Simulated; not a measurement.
Reactions of `FC([SiH3])C(F)Cl`.

Gas-phase electronic energies from the program, PBE0-D4/def2-TZVP geometries. CCSD(T)/CBS adds triple-zeta CCSD(T) − MP2 to the extrapolated MP2 energy (def2 sets, frozen cores). This one scheme is used for every species. DFT in def2-TZVPP. def2 core potentials past Kr. For Sn outer-core shells are correlated without core-valence functions, which leaves a few kJ/mol of doubt a bond. Each species was taken in one conformer, which may not be the lowest.

```csv
reaction,ωB97M-V (kJ/mol),B2PLYP (kJ/mol),PBE0-D4 (kJ/mol),CCSD(T)/CBS(def2) (kJ/mol)
`F[C@@H]([SiH3])[C@@H](F)Cl` + `BO` → `OBC(F)Cl` + `FC[SiH3]`,-33,-37,-36,-33
`F[C@@H]([SiH3])[C@@H](F)Cl` + `C=CC=C` → `C=CC(=C)[SiH3]` + `FCC(F)Cl`,-22,-23,-24,-25
`F[C@@H]([SiH3])[C@@H](F)Cl` + `[OH][SnH3]` → `[SiH3][O][SnH3]` + `FCC(F)Cl`,-130,-138,-125,-135
`F[C@@H]([SiH3])[C@@H](F)Cl` + `C#CN` → `C#CN[SiH3]` + `FCC(F)Cl`,-75,-82,-73,-79
`F[C@@H]([SiH3])[C@@H](F)Cl` + HCl → `FC([SiH3])Cl` + `FCCl`,32,25,28,32
`F[C@@H]([SiH3])[C@@H](F)Cl` + `[BH2][AlH2]` → `[BH2][AlH][SiH3]` + `FCC(F)Cl`,-31,-40,-49,-39
`F[C@@H]([SiH3])[C@@H](F)Cl` + `CB(C)O` → `CB(C)O[SiH3]` + `FCC(F)Cl`,-106,-113,-101,-110
`F[C@@H]([SiH3])[C@@H](F)Cl` + `C=CCN` → `C=CCN[SiH3]` + `FCC(F)Cl`,-78,-83,-77,-80
`F[C@@H]([SiH3])[C@@H](F)Cl` + H₂S → `FC([SiH3])S` + `FCCl`,14,9,9,13
```

Largest T1 diagnostic: 0.014, for `BO`.

Wall-clock times of runs on species here (2 to 14 atoms): PBE0-D4/def2-TZVPP single point (22 runs), 0.2 to 6 s each; PBE0-D4/def2-TZVP vibrational analysis (21 runs), 1.5 s to 5.7 min each. They ran on 2 to 4 threads of various AMD EPYC, Arm Neoverse and Intel Xeon processors (where recorded). Some hosts were shared, and the program was a development build.
